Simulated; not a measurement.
All-electron atom: Fr60+ in [Ar] 3d9. Method: scalar-relativistic Kohn-Sham, LDA (Slater exchange, VWN5 correlation), spin-polarised, spherical densities, finite nucleus; open shells are filled with parallel spins first (spin-orbit coupling, left out, can overturn this in heavy ions); Fermi nuclear charge, rms radius 5.6951 fm; computed with a radial shooting solver on a logarithmic mesh with Libxc functionals.

Unscreened Slater integrals over Kohn-Sham orbitals (hartree). They are taken over the spin-up orbitals.

integral,value
"F0(3d,3d)",6.3507
"F2(3d,3d)",3.2666
"F4(3d,3d)",2.1092
"F0(3d,3p)",5.9250
"F2(3d,3p)",2.8473
"G1(3d,3p)",3.0720
"G3(3d,3p)",2.0458
"F0(3d,3s)",5.9587
"G2(3d,3s)",2.4652
"F0(3p,3p)",5.6815
"F2(3p,3p)",2.8360
"F0(3p,3s)",5.6995
"G1(3p,3s)",3.7221
"F0(3s,3s)",5.7299

Derived for the open shells (J is the average intra-shell exchange parameter used in DFT+U). 3d: Racah B = F2/49 - 5 F4/441 = 0.04275 hartree, C = 35 F4/441 = 0.1674 hartree, C/B = 3.92, F4/F2 = 0.646, J = (F2 + F4)/14 = 0.3840 hartree.

The run behind this took 0.14 s on one thread (processor not recorded).
